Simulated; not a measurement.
Reactions of CH4FIn, SMILES `F[CH2][InH2]`.

Gas-phase electronic energies from the program, PBE0-D4/def2-TZVP geometries. CBS: MP2 limit from def2 TZ/QZ plus the TZ coupled-cluster correction, frozen cores. This one scheme is used for every species. DFT in def2-TZVPP. Open shells (•) are unrestricted, without spin–orbit coupling. Elements past krypton have def2 core potentials. For As, In outer-core shells are correlated without core-valence functions, which leaves a few kJ/mol of doubt a bond. Scalar relativity is left out up to krypton. Each species was taken in one conformer, which may not be the lowest. Close contacts that the SMILES don't draw, and that count in the energies: In···O 2.48 Å in `OC[CH2][InH2]`.

```csv
reaction,ωB97M-V (kJ/mol)
`F[CH2][InH2]` + `OCC[AsH2]` → `[AsH2][InH2]` + `OCCCF`,-122
`F[CH2][InH2]` + H₂ → `[CH3][InH2]` + H–F,-128
`F[CH2][InH2]` + ethanol → `OC[CH2][InH2]` + fluoromethane,-36
`F[CH2][InH2]` + H₂ → fluoromethane + `[InH3]`,-59
`F[CH2][InH2]` → `[CH2]F`• + `[InH2]`•,256
`F[CH2][InH2]` + NH₃ → `N[CH2][InH2]` + H–F,-9
```

Problem. Give the CCSD(T)/CBS values in the same order. (Best estimate.)

Solution. The program gave: -124, -139, -44, -54, 264, -21 kJ/mol.

Largest T1 diagnostic: 0.018, for `[InH2]`•.

Wall times of runs on species here (2 to 12 atoms): PBE0-D4/def2-TZVPP single point (15 runs), 0.05 to 3.9 s each; PBE0-D4/def2-TZVP vibrational analysis (14 runs), 0.15 s to 3 min each. They ran on 2 to 4 threads of various AMD EPYC, Arm Neoverse and Intel Xeon processors (where recorded). Some hosts were shared, and the program was a development build.
